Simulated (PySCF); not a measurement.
Someone meant to run M062X/6-31G (PySCF) on Cl₃Fe (SMILES [Cl][Fe]([Cl])[Cl]), sextet, geometry from GFN2-xTB (such geometries of metal compounds can be far from the true shape).

Here is a job for PySCF.
```python
from pyscf import gto, scf, dft

mol = gto.M(
    atom='''
Fe   -0.090619   -0.360170   -0.204027
Cl    1.972420   -0.043488   -0.350614
Cl   -0.676963   -0.590220    1.791263
Cl   -1.156863    1.184556   -1.128609
''',
    basis='6-31g',
    charge=0,
    spin=5,
    verbose=4,
)

mf = dft.UKS(mol)
mf.xc = 'm026x'
mf.kernel()
```

The log (banner, timings and long lists left out):

```
[INPUT] Symbol           X                Y                Z      unit          X                Y                Z       unit  Magmom
[INPUT]  1 Fe    -0.090619000000  -0.360170000000  -0.204027000000 AA   -0.171245091682  -0.680622658285  -0.385555152017 Bohr   0.0
[INPUT]  2 Cl     1.972420000000  -0.043488000000  -0.350614000000 AA    3.727333602615  -0.082180409705  -0.662564435438 Bohr   0.0
[INPUT]  3 Cl    -0.676963000000  -0.590220000000   1.791263000000 AA   -1.279274666464  -1.115354153241   3.384996487067 Bohr   0.0
[INPUT]  4 Cl    -1.156863000000   1.184556000000  -1.128609000000 AA   -2.186154233643   2.238486419210  -2.132761911719 Bohr   0.0

nuclear repulsion = 468.326357744223
number of shells = 32
number of NR pGTOs = 228
number of NR cGTOs = 66
basis = 6-31g
ecp = {}

******** <class 'pyscf.dft.uks.UKS'> ********
method = UKS
initial guess = minao
damping factor = 0
level_shift factor = 0
DIIS = <class 'pyscf.scf.diis.CDIIS'>
diis_start_cycle = 1
diis_space = 8
diis_damp = 0
SCF conv_tol = 1e-09
SCF conv_tol_grad = None
SCF max_cycles = 50
direct_scf = True
direct_scf_tol = 1e-13
number electrons alpha = 41  beta = 36
XC library pyscf.dft.libxc version 7.1.2
    S. Lehtola, C. Steigemann, M. J. T. Oliveira, and M. A. L. Marques,  SoftwareX 7, 1–5 (2018)
XC functionals = m026x
Traceback (most recent call last):
  File "input.py", line 18, in <module>
  File "<string>", line 2, in kernel
  File "site-packages/pyscf/scf/hf.py", line 2089, in scf
  File "site-packages/pyscf/dft/uks.py", line 184, in dump_flags
  File "site-packages/pyscf/dft/rks.py", line 367, in dump_flags
  File "site-packages/pyscf/dft/libxc.py", line 301, in xc_reference
  File "site-packages/pyscf/dft/libxc.py", line 1435, in _get_xc
  File "site-packages/pyscf/dft/libxc.py", line 1426, in _get_system_xc
  File "site-packages/pyscf/dft/libxc.py", line 1279, in __init__
  File "site-packages/pyscf/dft/libxc.py", line 686, in parse_xc
  File "site-packages/pyscf/dft/libxc.py", line 637, in parse_token
KeyError: "LibXCFunctional: name 'M026X' not found."
```

**Question.** Diagnose this run.

**Answer.** The functional is misspelt as m026x. The program stops before any SCF cycle: `KeyError: "LibXCFunctional: name 'M026X' not found."`. Mend: type m062x.
```diff
 mf = dft.UKS(mol)
-mf.xc = 'm026x'
+mf.xc = 'm062x'
 mf.kernel()
```
The mended run converges to -2644.05184 Eh.
